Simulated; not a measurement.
The numbers below are computed, except where a source is named.
Effect of the nuclear size on neutral oganesson, [Rn] 5f14 6d10 7s2 7p6. Level of theory: Dirac Kohn-Sham, LDA (Slater exchange, Perdew-Wang correlation), spin-unpolarised, spherical densities, finite nucleus; Fermi nuclear charge, rms radius 6.14 fm (a radial shooting solver on a logarithmic mesh with Libxc functionals). The rms radius is varied about that value; shifts are against it.

rms radius (fm)  total energy shift (eV)  density at nucleus (e/bohr^3)  1s1/2 shift (meV)  2s1/2 shift (meV)  6s1/2 shift (meV)  6p1/2 shift (meV)  7s1/2 shift (meV)  7p1/2 shift (meV)  7p3/2 shift (meV)
5.0615                             -1660                      7.464e+07            -569000            -131000               -763               -148               -133              -17.7               5.05
5.8039                              -510                      6.445e+07            -175000             -40200               -234              -45.5              -40.7              -5.46               1.56
6.1352                                 0                      6.072e+07              0.000              0.000              0.000              0.000              0.000              0.000              0.000
6.5094                               574                      5.699e+07             197000              45200                263               51.4               45.7               6.16              -1.76
7.2763                              1740                      5.056e+07             598000             137000                797                157                139               18.8              -5.35

Slopes of the eigenvalues against <r^2> in GHz/fm^2, as finite differences over the two radii next to the reference (eigenvalue slopes, not the field-shift constants of lines): 1s1/2 1.03e+07, 2s1/2 2380000, 6s1/2 13800, 6p1/2 2700, 7s1/2 2410, 7p1/2 323, 7p3/2 -92.2.

Time and hardware: 5 timed runs behind this took 0.23 to 0.28 s of wall time each (median 0.24 s), on one thread of Intel Xeon Platinum 8488C. The hosts were shared, so the times are rough.
